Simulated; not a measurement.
The numbers below are computed, except where a source is named.
Species: Sg LXXV. Configuration: [Ar] 3d10 4s2 4p2 (the NIST ground configuration). Level of theory: scalar-relativistic Kohn-Sham, BLYP, spin-polarised, spherical densities, point nucleus; open shells are filled with parallel spins first (spin-orbit coupling, left out, can overturn this in heavy ions) (a radial shooting solver on a logarithmic mesh with Libxc functionals).

Unscreened Slater integrals over Kohn-Sham orbitals (hartree). They are taken over the spin-up orbitals. Empty in this configuration: 4d.

integral,value
"F0(4p,4p)",3.6367
"F2(4p,4p)",1.8696
"F0(4p,4s)",3.7530
"G1(4p,4s)",2.4528
"F0(4p,3d)",4.5791
"F2(4p,3d)",1.3787
"G1(4p,3d)",0.44479
"G3(4p,3d)",0.45635
"F0(4p,3p)",4.5098
"F2(4p,3p)",1.4586
"G0(4p,3p)",0.40667
"G2(4p,3p)",0.48392
"F0(4p,4d)",3.6531
"F2(4p,4d)",1.8469
"G1(4p,4d)",2.2747
"G3(4p,4d)",1.4652
"F0(4s,4s)",3.8898
"F0(4s,3d)",4.8123
"G2(4s,3d)",0.50960
"F0(4s,3p)",4.7340
"G1(4s,3p)",0.51880
"F0(4s,4d)",3.7760
"G2(4s,4d)",1.8620
"F0(3d,3d)",8.0338
"F2(3d,3d)",4.1274
"F4(3d,3d)",2.6640
"F0(3d,3p)",7.5566
"F2(3d,3p)",3.6315
"G1(3d,3p)",3.9597
"G3(3d,3p)",2.6266
"F0(3d,4d)",4.6753
"F2(3d,4d)",1.4711
"F4(3d,4d)",0.75663
"G0(3d,4d)",0.46026
"G2(3d,4d)",0.60471
"G4(3d,4d)",0.48183
"F0(3p,3p)",7.2953
"F2(3p,3p)",3.6170
"F0(3p,4d)",4.5599
"F2(3p,4d)",1.4579
"G1(3p,4d)",0.35890
"G3(3p,4d)",0.38282
"F0(4d,4d)",3.6845
"F2(4d,4d)",1.8600
"F4(4d,4d)",1.2710

Derived for the open shells (J is the average intra-shell exchange parameter used in DFT+U). 4p: J = F2/5 = 0.3739 hartree.

Cost: the calculation behind this needed 0.23 s (wall time) on one thread (processor not recorded).
